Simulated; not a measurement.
Polarisability of the niobium ion Nb3+, [Kr] 4d2, at imaginary frequency. All-electron calculation, non-relativistic Kohn-Sham, exchange-only LDA, spin-polarised, spherical densities, point nucleus; open shells are filled with parallel spins first (spin-orbit coupling, left out, can overturn this in heavy ions); relativity is left out, which matters for an element this heavy. Program: a radial shooting solver on a logarithmic mesh with Libxc functionals. Response by self-consistent Sternheimer equations with the Hartree and adiabatic exchange-only LDA kernel.

w (hartree),alpha1(iw) (bohr^3)
0.00266,6.138
0.0143,6.135
0.0360,6.120
0.0697,6.072
0.118,5.957
0.186,5.725
0.280,5.333
0.413,4.765
0.605,4.039
0.892,3.185
1.35,2.247
2.12,1.339
3.59,0.6367
6.94,0.2348
17.5,0.05912

Static values: alpha1 = 6.138 bohr^3 (0.9096 angstrom^3; uncoupled 8.735). C6 = 26.83, triple-dipole C9 = 112.6 atomic units. One-pole (London) frequency 4 C6 / (3 alpha1^2) = 0.949 hartree, against 1.124 for minus the highest occupied eigenvalue. The dipole shielding factor is 0.927, as the force sum rule N/Z = 0.927 demands.

Time and hardware: the run behind this took 1.8 s of wall time on one thread (processor not recorded).
